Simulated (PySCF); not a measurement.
Si(Cl)2(Me)(OH) (CH4Cl2OSi), SMILES C[Si](O)(Cl)Cl. Atoms are numbered in the order given.

```xyz
9

C     -1.1204     1.7433     0.0000
Si     0.0965     0.3440     0.0000
O      1.6317     0.9834     0.0000
Cl    -0.1746    -0.8699    -1.6689
Cl    -0.1746    -0.8699     1.6689
H     -0.9766     2.3715     0.9014
H     -2.1559     1.3516     0.0000
H     -0.9766     2.3715    -0.9014
H      2.3617     0.3389     0.0000
```

The structure is a stationary point at PBE-D3(BJ)/def2-SVP. The values are those of a single conformer.

Two levels are set side by side: PBE/pcSseg-1 (PySCF) and B3LYP/pcSseg-1 (PySCF). GIAO shifts against H2O (¹⁷O), HCl (³⁵Cl), TMS (²⁹Si), TMS (¹H), TMS (¹³C) at the same level; non-relativistic, no solvent, atoms listed together averaged. Without spin–orbit terms, shifts of atoms bonded to Cl or Br come out too high at both levels. Differences are taken from unrounded values.

```
quantity                   B3LYP
-------------------------  -----
δ(¹³C) of C1 (ppm)           8.9
δ(²⁹Si) of Si2 (ppm)        18.3
δ(¹⁷O) of O3 (ppm)         103.8
δ(³⁵Cl) of Cl4, Cl5 (ppm)  122.0
δ(¹H) of H9 (ppm)           3.04
```

Problem. What does PBE give, and how far is it from B3LYP? (The exact figures need the calculation; the answer reports its results.)

Solution. 
```tsv
quantity	PBE	PBE minus B3LYP
δ(¹³C) of C1 (ppm)	9.0	0.2
δ(²⁹Si) of Si2 (ppm)	20.3	2.0
δ(¹⁷O) of O3 (ppm)	113.5	9.7
δ(³⁵Cl) of Cl4, Cl5 (ppm)	148.0	26.0
δ(¹H) of H9 (ppm)	3.03	-0.01
```

Rough cost on one machine, each run with all the roots and properties that it gave: B3LYP against PBE within a factor of 2.
